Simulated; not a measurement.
Species: Pd II. Configuration: [Kr] 4d9. Calculated with a radial shooting solver on a logarithmic mesh with Libxc functionals: non-relativistic Kohn-Sham, TASK exchange with Perdew-Wang LDA correlation, spin-polarised, spherical densities, point nucleus; open shells are filled with parallel spins first (spin-orbit coupling, left out, can overturn this in heavy ions); meta-GGA in the generalised Kohn-Sham scheme; relativity is left out, which matters for an element this heavy.

Radial electron density D(r) = 4 pi r^2 rho(r):

r (bohr)  D(r) (e/bohr)   spin D(r)
0.004138          10.02  -0.0000401
0.004741          12.44  -0.0000498
0.005432          15.33  -0.0000615
0.006173          18.50  -0.0000743
0.007073          22.36  -0.0000900
0.008103          26.71   -0.000108
0.009284          31.48   -0.000128
0.01055           36.23   -0.000148
0.01209           41.37   -0.000171
0.01385           46.32   -0.000194
0.01587           50.75   -0.000218
0.01803           54.10   -0.000239
0.02066           56.47   -0.000260
0.02367           57.37   -0.000274
0.02712           56.78   -0.000273
0.03082           55.08   -0.000241
0.03531           52.65   -0.000132
0.04046           50.46    0.000145
0.04598           49.55    0.000717
0.05268           50.65     0.00195
0.06036           54.27     0.00435
0.06915           59.95     0.00870
0.07859           65.93      0.0156
0.09004           71.05      0.0272
0.1032            72.91      0.0448
0.1182            70.43      0.0692
0.1343            64.63      0.0985
0.1539            57.01       0.134
0.1763            51.03       0.170
0.2004            49.21       0.195
0.2296            51.60       0.204
0.263             56.01       0.186
0.3013            58.36       0.140
0.3425            55.68      0.0799
0.3924            47.11      0.0194
0.4496            35.20    -0.00627
0.515             24.14      0.0321
0.5854            17.49       0.141
0.6707            15.20       0.323
0.7684            16.05       0.532
0.8803            17.28       0.714
1                 17.06       0.814
1.146             14.99       0.823
1.313             11.73       0.740
1.493             8.501       0.608
1.71              5.557       0.449
1.959             3.372       0.299
2.245             1.907       0.178
2.551             1.041      0.0961
2.923            0.5049      0.0428
3.348            0.2236      0.0159
3.836           0.08945     0.00474
4.36            0.03389     0.00112
4.995           0.01048   0.0000909

D(r) has 4 maxima, at r = 0.0241, 0.102, 0.301, 0.924 bohr, and minima at 0.0464, 0.199, 0.681 bohr, inside which lie 2.04, 11.27, 28.99 electrons.

Run time: the run behind this took 0.15 s on one thread (processor not recorded).
